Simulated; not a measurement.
Reactions of C$_{2}$H$_{8}$ClInN$_{2}$ (`C[N](C)[In]([NH2])[Cl]`).

Isolated molecules relaxed with PBE0-D4/def2-TZVP; ΔE leaves out vibrations. CBS: MP2 limit from def2 TZ/QZ plus the TZ coupled-cluster correction, frozen cores. This one scheme is used for every species. Functionals use def2-TZVPP. B3LYP here is the variant with VWN-RPA as its local correlation; programs differ in this. No spin–orbit coupling; open shells (•) take unrestricted orbitals. def2 core potentials past Kr. For In outer-core shells are correlated without core-valence functions, which leaves a few kJ/mol of doubt a bond. Each species was taken in one conformer, which may not be the lowest.

```tsv
reaction	B3LYP-D4 (kcal/mol)	CCSD(T)/CBS(def2) (kcal/mol)
`C[N](C)[In]([NH2])[Cl]` + H₂ → `[NH2][InH][Cl]` + `CNC`	-6.0	-3.1
`C[N](C)[In]([NH2])[Cl]` → `[NH2][In][Cl]`• + `C[N]C`•	51.6	64.5
`C[N](C)[In]([NH2])[Cl]` + H₂O → `C[N](C)[In]([NH2])[OH]` + HCl	24.1	24.0
`C[N](C)[In]([NH2])[Cl]` + HCl → `C[N](C)[In]([Cl])[Cl]` + NH₃	-26.5	-25.4
```

Largest T1 diagnostic: 0.019, for `[NH2][In][Cl]`•.

Wall-clock times of runs on species here: PBE0-D4/def2-TZVP vibrational analysis (10 runs), 0.15 s to 2.5 min each. They ran on 2 threads of AMD EPYC 7R13 (where recorded), plus one NVIDIA H100 GPU for 2 of the runs. Some shared hosts and GPUs; development build.
